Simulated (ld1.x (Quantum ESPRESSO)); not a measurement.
**Pseudopotential generation for europium: RRKJ, revPBE, scalar-relativistic.**

The input file (ld1.x (Quantum ESPRESSO) 7.5):

```
&input
   title='Eu', zed=63., rel=1, dft='REVPBE', iswitch=3,
   config='[Xe] 4f6 5d1 6s2 6p0',
   nld=4, rlderiv=3.40, eminld=-6.0, emaxld=5.0, deld=0.02
 /
 &inputp
   pseudotype=2, tm=.false., lloc=0,
   nlcc=.true., new_core_ps=.true., rcore=0.75,
   file_pseudopw='Eu.UPF', file_wfcaegen='ae.wfc', file_wfcncgen='nc.wfc', file_beta='beta', file_chi='chi'
 /
4
5P  2  1   6.00   0.00  1.75  1.75  0.0
5D  3  2   1.00   0.00  3.15  3.15  0.0
4F  4  3   6.00   0.00  1.20  1.20  0.0
5S  1  0   2.00   0.00  1.70  1.70  0.0
 &test
   configts(1)='4f6 5s2 5p6 5d1 6s2 6p0'
 /
```

Command:

```bash
ld1.x < Eu.in > Eu.out
```

The program printed (shortened: banner, matrices, multipoles, cross overlaps and the repeated all-electron block are left out):

```
Program LD1 v.7.5
     --------------------------- All-electron run ----------------------------

     Eu
     scalar relativistic calculation

     atomic number is 63.00
     dft =REVPBE   lsd =0 sic =0 latt =0  beta=0.20 tr2=1.0E-14
     Exchange-correlation= REVPBE
                           (   1   4   4   4   0   0   0)
     mesh =1261 r(mesh) = 100.16965 a.u. xmin = -7.00 dx = 0.01250
     1 Ry =  13.60569312 eV, c = 137.03599908

     n l     nl                  e(Ry)          e(Ha)          e(eV)
     1 0     1S 1( 2.00)     -3555.8006     -1777.9003    -48379.1314
     2 0     2S 1( 2.00)      -584.3297      -292.1648     -7950.2100
     2 1     2P 1( 6.00)      -520.5954      -260.2977     -7083.0619
     3 0     3S 1( 2.00)      -129.0358       -64.5179     -1755.6221
     3 1     3P 1( 6.00)      -109.2068       -54.6034     -1485.8344
     4 0     4S 1( 2.00)       -26.0364       -13.0182      -354.2431
     4 1     4P 1( 6.00)       -19.5047        -9.7524      -265.3753
     3 2     3D 1(10.00)       -82.7213       -41.3607     -1125.4810
     5 0     5S 1( 2.00)        -3.5440        -1.7720       -48.2185
     5 1     5P 1( 6.00)        -1.9575        -0.9787       -26.6326
     4 2     4D 1(10.00)       -10.4065        -5.2032      -141.5871
     4 3     4F 1( 6.00)        -0.6131        -0.3065        -8.3416
     5 2     5D 1( 1.00)        -0.1909        -0.0954        -2.5968
     6 0     6S 1( 2.00)        -0.2950        -0.1475        -4.0143
     6 1     6P 1( 0.00)        -0.0972        -0.0486        -1.3219

     final scf error:  8.7E-15 reached in  30 iterations

     Etot =  -21688.465275 Ry,  -10844.232637 Ha, -295086.602834 eV

     Ekin =   23237.976645 Ry,   11618.988322 Ha,  316168.779027 eV
     Encl =  -52838.014396 Ry,  -26419.007198 Ha, -718897.809095 eV
     Eh   =    8395.457336 Ry,    4197.728668 Ha,  114226.016147 eV
     Exc  =    -483.884860 Ry,    -241.942430 Ha,   -6583.588912 eV

     normalization and overlap integrals

     s(1S/1S) =  1.000000  <r> =   0.0223  <r2> =    0.0007  r(max) =   0.0142
     s(2S/2S) =  1.000000  <r> =   0.0951  <r2> =    0.0107  r(max) =   0.0806
     s(2P/2P) =  1.000000  <r> =   0.0839  <r2> =    0.0086  r(max) =   0.0652
     s(3S/3S) =  1.000000  <r> =   0.2495  <r2> =    0.0711  r(max) =   0.2275
     s(3P/3P) =  1.000000  <r> =   0.2480  <r2> =    0.0713  r(max) =   0.2247
     s(4S/4S) =  1.000000  <r> =   0.5653  <r2> =    0.3605  r(max) =   0.5256
     s(4P/4P) =  1.000000  <r> =   0.5982  <r2> =    0.4068  r(max) =   0.5526
     s(3D/3D) =  1.000000  <r> =   0.2260  <r2> =    0.0600  r(max) =   0.1839
     s(5S/5S) =  1.000000  <r> =   1.3594  <r2> =    2.0776  r(max) =   1.2145
     s(5P/5P) =  1.000000  <r> =   1.5880  <r2> =    2.8645  r(max) =   1.3763
     s(4D/4D) =  1.000000  <r> =   0.6512  <r2> =    0.4918  r(max) =   0.5737
     s(4F/4F) =  1.000000  <r> =   0.8938  <r2> =    1.0533  r(max) =   0.5882
     s(5D/5D) =  1.000000  <r> =   2.8556  <r2> =   10.1018  r(max) =   1.9776
     s(6S/6S) =  1.000000  <r> =   4.0581  <r2> =   18.7214  r(max) =   3.4707
     s(6P/6P) =  1.000000  <r> =   5.7612  <r2> =   38.4711  r(max) =   4.6268

     ------------------------ End of All-electron run ------------------------

     --------------------- Generating NC pseudopotential ---------------------

      Generating local pot.: lloc=0, matching radius rcloc =   1.7000

      Computing core charge for nlcc:

       r > 0.76 : true rho core
      Core charge pseudized with two Bessel functions
      Integrated core pseudo-charge :  29.26

      Wfc   5P  rcut= 1.745  Estimated cut-off energy=       58.53 Ry
      This function has    0 nodes for 0 < r <    1.745

      Wfc   5D  rcut= 3.180  Estimated cut-off energy=       23.09 Ry
      This function has    0 nodes for 0 < r <    3.180

      Wfc   4F  rcut= 1.199  Estimated cut-off energy=      206.09 Ry
      This function has    0 nodes for 0 < r <    1.199

     ------------------- End of pseudopotential generation -------------------

     Computing logarithmic derivative in   3.40633
     Message from routine compute phi:
     negative determinant

      ld=  -0.721643 f2ae -1.426516 faenor  0.628976
     Message from routine compute phi:
     negative determinant

      ld=  -0.194820 f2ae  0.087666 faenor  0.590174
     Computing logarithmic derivative in   3.40633
     Computing the partial wave expansion
       no projector for channel:   0
     R is outside the sphere for l=    1 j= 0.00
     R is outside the sphere for l=    2 j= 0.00
     R is outside the sphere for l=    3 j= 0.00

     ---------------------- Testing the pseudopotential ----------------------

     Eu
     scalar relativistic calculation

     atomic number is 63.00   valence charge is 17.00
     dft =REVPBE   lsd =0 sic =0 latt =0  beta=0.20 tr2=1.0E-14
     mesh =1261 r(mesh) = 100.16965 xmin = -7.00 dx = 0.01250

     n l     nl             e AE (Ry)        e PS (Ry)    De AE-PS (Ry)
     4 3     4F   1( 6.00)       -0.61310       -0.61310        0.00000
     1 0     5S   1( 2.00)       -3.54399       -3.54400        0.00001
     2 1     5P   1( 6.00)       -1.95746       -1.95747        0.00001
     3 2     5D   1( 1.00)       -0.19086       -0.19086        0.00000
     2 0     6S   1( 2.00)       -0.29504       -0.30782        0.01278  !
     3 1     6P   1( 0.00)       -0.09716       -0.09760        0.00044

     eps = 3.9E-15  iter =  4

     Etot =  -21688.465275 Ry,  -10844.232637 Ha, -295086.602834 eV
     Etotps =  -290.110874 Ry,    -145.055437 Ha,   -3947.159526 eV

     Ekin =     177.616729 Ry,      88.808364 Ha,    2416.598705 eV
     Encl =    -363.383813 Ry,    -181.691907 Ha,   -4944.088648 eV
     Ehrt =     168.192216 Ry,      84.096108 Ha,    2288.371680 eV
     Ecxc =    -132.112249 Ry,     -66.056124 Ha,   -1797.478714 eV
     (Ecc =    -102.370870 Ry,     -51.185435 Ha,   -1392.826648 eV)
     Epseu=    -140.423757 Ry,     -70.211879 Ha,   -1910.562549 eV

     ---------------------- End of pseudopotential test ----------------------
```

ld1.x takes every shell without a wave as core, so the model core holds the 6s electrons as well and exchange and correlation see them twice. This cancels in the reference configuration, but the file is broken for other ones, and its errors say nothing about a proper core correction.

Generation and configuration tests took about 2.3 s on one core of a shared server CPU.

Transferability test of the new file with ld1.x, input:

```
&input
   title='Eu', zed=63., rel=1, dft='REVPBE', iswitch=2,
   config='[Xe] 4f6 5d1 6s2 6p0'
 /
 &test
   file_pseudo='Eu.UPF', nconf=8,
   configts(1)='4f6 5s2 5p6 5d1 6s2 6p0',
   configts(2)='4f7 5s2 5p6 5d0 6s2 6p0',
   configts(3)='4f7 5s2 5p6 5d0 6s1 6p0',
   configts(4)='4f7 5s2 5p6 5d0 6s0 6p0',
   configts(5)='4f6 5s2 5p6 5d0 6s0 6p0',
   configts(6)='4f5 5s2 5p6 5d0 6s0 6p0',
   configts(7)='4f6 5s2 5p6 5d1 6s1 6p0',
   configts(8)='4f8 5s2 5p6 5d0 6s0 6p0'
 /
```

```bash
ld1.x < Eu.test.in > Eu.test.out
```

Pseudopotential blocks of its output, shortened (energy terms left out; the distinct warnings before each block abridged to one line each):

```
     ---------------------- Testing the pseudopotential ----------------------

     n l     nl             e AE (Ry)        e PS (Ry)    De AE-PS (Ry)
     4 3     4F   1( 6.00)       -0.61310       -0.61310        0.00000
     1 0     5S   1( 2.00)       -3.54399       -3.54400        0.00001
     2 1     5P   1( 6.00)       -1.95746       -1.95747        0.00001
     3 2     5D   1( 1.00)       -0.19086       -0.19086        0.00000
     2 0     6S   1( 2.00)       -0.29504       -0.30782        0.01278  !
     3 1     6P   1( 0.00)       -0.09716       -0.09760        0.00044

     eps = 3.8E-15  iter = 23

     Etot =  -21688.465274 Ry,  -10844.232637 Ha, -295086.602834 eV
     Etotps =  -290.110876 Ry,    -145.055438 Ha,   -3947.159553 eV

     ---------------------- End of pseudopotential test ----------------------

          ---------------------- Testing the pseudopotential ----------------------

     n l     nl             e AE (Ry)        e PS (Ry)    De AE-PS (Ry)
     4 3     4F   1( 7.00)       -0.19796       -0.18693       -0.01103  !
     1 0     5S   1( 2.00)       -3.28283       -3.28105       -0.00179
     2 1     5P   1( 6.00)       -1.74743       -1.75732        0.00989  !
     3 2     5D   1( 0.00)       -0.11100       -0.12083        0.00983  !
     2 0     6S   1( 2.00)       -0.26275       -0.27496        0.01221  !
     3 1     6P   1( 0.00)       -0.08766       -0.08923        0.00157

     eps = 3.9E-15  iter = 26

     Etot =  -21688.716594 Ry,  -10844.358297 Ha, -295090.022208 eV
     Etotps =  -290.346717 Ry,    -145.173359 Ha,   -3950.368334 eV
     dEtot_ae =      -0.251319 Ry
     dEtot_ps =      -0.235841 Ry,   Delta E=      -0.015478 Ry

     ---------------------- End of pseudopotential test ----------------------

          ---------------------- Testing the pseudopotential ----------------------

     n l     nl             e AE (Ry)        e PS (Ry)    De AE-PS (Ry)
     4 3     4F   1( 7.00)       -0.65015       -0.65654        0.00639  !
     1 0     5S   1( 2.00)       -3.73979       -3.75423        0.01444  !
     2 1     5P   1( 6.00)       -2.20346       -2.22921        0.02575  !
     3 2     5D   1( 0.00)       -0.51709       -0.54874        0.03165  !
     2 0     6S   1( 1.00)       -0.61760       -0.66126        0.04366  !
     3 1     6P   1( 0.00)       -0.38794       -0.11638       -0.27156  !

     eps = 4.1E-15  iter = 14

     Etot =  -21688.280228 Ry,  -10844.140114 Ha, -295084.085143 eV
     Etotps =  -289.883182 Ry,    -144.941591 Ha,   -3944.061612 eV
     dEtot_ae =       0.185047 Ry
     dEtot_ps =       0.227694 Ry,   Delta E=      -0.042648 Ry

     ---------------------- End of pseudopotential test ----------------------

          ---------------------- Testing the pseudopotential ----------------------

     n l     nl             e AE (Ry)        e PS (Ry)    De AE-PS (Ry)
     4 3     4F   1( 7.00)       -1.18189       -1.20268        0.02079  !
     1 0     5S   1( 2.00)       -4.27663       -4.30308        0.02644  !
     2 1     5P   1( 6.00)       -2.73585       -2.77413        0.03829  !
     3 2     5D   1( 0.00)       -0.99659       -1.04206        0.04547  !
     2 0     6S   1( 0.00)       -1.02674       -1.09150        0.06477  !
     3 1     6P   1( 0.00)       -0.73575       -0.22072       -0.51502  !

     eps = 3.2E-16  iter = 16

     Etot =  -21687.463263 Ry,  -10843.731632 Ha, -295072.969776 eV
     Etotps =  -289.009651 Ry,    -144.504826 Ha,   -3932.176621 eV
     dEtot_ae =       1.002011 Ry
     dEtot_ps =       1.101225 Ry,   Delta E=      -0.099214 Ry

     ---------------------- End of pseudopotential test ----------------------

          ---------------------- Testing the pseudopotential ----------------------

     n l     nl             e AE (Ry)        e PS (Ry)    De AE-PS (Ry)
     4 3     4F   1( 6.00)       -2.42776       -2.46105        0.03330  !
     1 0     5S   1( 2.00)       -5.35352       -5.38416        0.03064  !
     2 1     5P   1( 6.00)       -3.74034       -3.77160        0.03126  !
     3 2     5D   1( 0.00)       -1.80164       -1.83249        0.03085  !
     2 0     6S   1( 0.00)       -1.63529       -1.71838        0.08309  !
     3 1     6P   1( 0.00)       -1.25763       -1.33385        0.07621  !

     eps = 9.5E-15  iter = 15

     Etot =  -21685.674726 Ry,  -10842.837363 Ha, -295048.635487 eV
     Etotps =  -287.197899 Ry,    -143.598950 Ha,   -3907.526486 eV
     dEtot_ae =       2.790549 Ry
     dEtot_ps =       2.912977 Ry,   Delta E=      -0.122428 Ry

     ---------------------- End of pseudopotential test ----------------------

          ---------------------- Testing the pseudopotential ----------------------

     n l     nl             e AE (Ry)        e PS (Ry)    De AE-PS (Ry)
     4 3     4F   1( 5.00)       -3.87347       -3.92292        0.04946  !
     1 0     5S   1( 2.00)       -6.54711       -6.59076        0.04365  !
     2 1     5P   1( 6.00)       -4.85178       -4.87533        0.02356  !
     3 2     5D   1( 0.00)       -2.72193       -2.72765        0.00573  !
     2 0     6S   1( 0.00)       -2.32135       -2.43604        0.11469  !
     3 1     6P   1( 0.00)       -1.86429       -1.94132        0.07703  !

     eps = 1.5E-16  iter = 14

     Etot =  -21682.535689 Ry,  -10841.267845 Ha, -295005.926719 eV
     Etotps =  -284.020278 Ry,    -142.010139 Ha,   -3864.292737 eV
     dEtot_ae =       5.929585 Ry
     dEtot_ps =       6.090599 Ry,   Delta E=      -0.161014 Ry

     ---------------------- End of pseudopotential test ----------------------

          ---------------------- Testing the pseudopotential ----------------------

     n l     nl             e AE (Ry)        e PS (Ry)    De AE-PS (Ry)
     4 3     4F   1( 6.00)       -1.07155       -1.09550        0.02396  !
     1 0     5S   1( 2.00)       -4.00293       -4.02346        0.02054  !
     2 1     5P   1( 6.00)       -2.41610       -2.43499        0.01889  !
     3 2     5D   1( 1.00)       -0.61618       -0.63602        0.01984  !
     2 0     6S   1( 1.00)       -0.66400       -0.70782        0.04381  !
     3 1     6P   1( 0.00)       -0.41352       -0.16004       -0.25348  !

     eps = 2.6E-15  iter = 21

     Etot =  -21687.989425 Ry,  -10843.994712 Ha, -295080.128569 eV
     Etotps =  -289.607659 Ry,    -144.803829 Ha,   -3940.312929 eV
     dEtot_ae =       0.475850 Ry
     dEtot_ps =       0.503218 Ry,   Delta E=      -0.027368 Ry

     ---------------------- End of pseudopotential test ----------------------

          BEWARE! Errors in PS-KS equations
     Warning: n=1, l=0 expected 0 nodes, found 1
     Warning: n=2, l=0 expected 1 nodes, found 3
     Warning: n=2, l=1 expected 0 nodes, found 1
     ---------------------- Testing the pseudopotential ----------------------

     n l     nl             e AE (Ry)        e PS (Ry)    De AE-PS (Ry)
     4 3     4F   1( 8.00)       -0.24926       -0.03365       -0.21561  !
     1 0     5S   1( 2.00)       -3.41435       -1.32227       -2.09209  !
     2 1     5P   1( 6.00)       -1.92137       -2.52363        0.60226  !
     3 2     5D   1( 0.00)       -0.36835       -0.36835        0.00000
     2 0     6S   1( 0.00)       -0.52596       -0.52596        0.00000
     3 1     6P   1( 0.00)       -0.32804       -0.32804        0.00000

     eps = 8.7E-15  iter = 20

     Etot =  -21688.142703 Ry,  -10844.071351 Ha, -295082.214024 eV
     Etotps =  -120.426399 Ry,     -60.213199 Ha,   -1638.484626 eV
     dEtot_ae =       0.322572 Ry
     dEtot_ps =     169.684477 Ry,   Delta E=    -169.361906 Ry

     ---------------------- End of pseudopotential test ----------------------
```
